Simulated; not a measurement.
The same redistribution along the group Mg, Zn, Cd.

Gas-phase electronic energies from the program, PBE0-D4/def2-TZVP geometries. CCSD(T)/CBS is the MP2 limit (def2-TZVPP, def2-QZVPP) plus CCSD(T) − MP2 in def2-TZVPP, frozen cores. Functionals use def2-TZVPP. Elements past krypton have def2 core potentials. For Cd, Mg, V outer-core shells are correlated without core-valence functions, which leaves a few kJ/mol of doubt a bond. Scalar relativity is left out up to krypton. One conformer a species, not always the lowest.

```csv
reaction,PBE-D4 (kJ/mol),ωB97M-V (kJ/mol),HF/CBS(def2) (kJ/mol),CCSD(T)/def2-SVP (kJ/mol),CCSD(T)/CBS(def2) (kJ/mol)
`[SiH3][O][Mg][Cl]` + `[NH2][V](=[O])([OH])[OH]` → `[NH2][Mg][O][SiH3]` + `[O]=[V]([OH])([OH])[Cl]`,46,54,74,56,54
`[SiH3][O][Zn][Cl]` + `[NH2][V](=[O])([OH])[OH]` → `[NH2][Zn][O][SiH3]` + `[O]=[V]([OH])([OH])[Cl]`,12,25,55,25,28
`[SiH3][O][Cd][Cl]` + `[NH2][V](=[O])([OH])[OH]` → `[NH2][Cd][O][SiH3]` + `[O]=[V]([OH])([OH])[Cl]`,24,39,70,33,39
```

Largest T1 diagnostic: 0.033, for `[NH2][V](=[O])([OH])[OH]`, so its coupled-cluster energy is less sure.

Wall times of runs on species here (7 to 9 atoms): PBE-D4/def2-TZVPP single point (8 runs), 1.9 to 4.2 s each; CCSD(T)/def2-TZVPP single point (6 runs), 2.2 to 4.2 min each. They ran on 2 to 4 threads of Arm Neoverse V1 or Intel Xeon Platinum 8259CL (where recorded). Some hosts were shared with other jobs. The program was a development build.
